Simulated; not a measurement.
Results of a calculation; reference values are marked as such.
Initial-state core-level shifts of the californium ion Cf+ when its valence configuration changes from [Rn] 5f10 7s1. Level of theory: Dirac Kohn-Sham, PBEsol, spin-unpolarised, spherical densities, finite nucleus; open shells are shared between the two j in proportion to 2j + 1; Fermi nuclear charge, rms radius 5.84 fm (estimated from 0.836 A^(1/3) + 0.57 fm) (a radial shooting solver on a logarithmic mesh with Libxc functionals). Shifts are changes of the shell-averaged eigenvalues in eV (positive: less bound); the change of the density at the nucleus, which sets a Mossbauer isomer shift, is in e/bohr^3, on a base of 1.026e+07.

\begin{tabular}{lrrrrr}
valence & 2p & 3d & 5s & 5p & density at nucleus \\ \hline
5f9 7s1 7p1 & -8.102 & -8.393 & -8.306 & -8.220 & +229 \\
5f11 & +5.381 & +5.605 & +5.603 & +5.551 & -394 \\
5f9 7s2 & -6.529 & -6.829 & -6.739 & -6.652 & +527 \\
5f9 6d1 7s1 & -5.194 & -5.510 & -5.420 & -5.324 & +182 \\
5f9 7p2 & -9.599 & -9.879 & -9.796 & -9.711 & -91 \\
5f10 6d1 & +0.941 & +0.929 & +0.939 & +0.948 & -278 \\
5f10 6d0.5 7s0.5 & +0.494 & +0.487 & +0.492 & +0.497 & -143 \\
5f8 7s1 7p2 & -16.922 & -17.579 & -17.282 & -17.067 & +513 \\
5f7 7s2 7p2 & -24.906 & -25.998 & -25.356 & -24.970 & +1250 \\
\end{tabular}

Timing: 10 timed runs behind this took 0.26 to 0.29 s of wall time each (median 0.28 s), on one thread (processor not recorded).
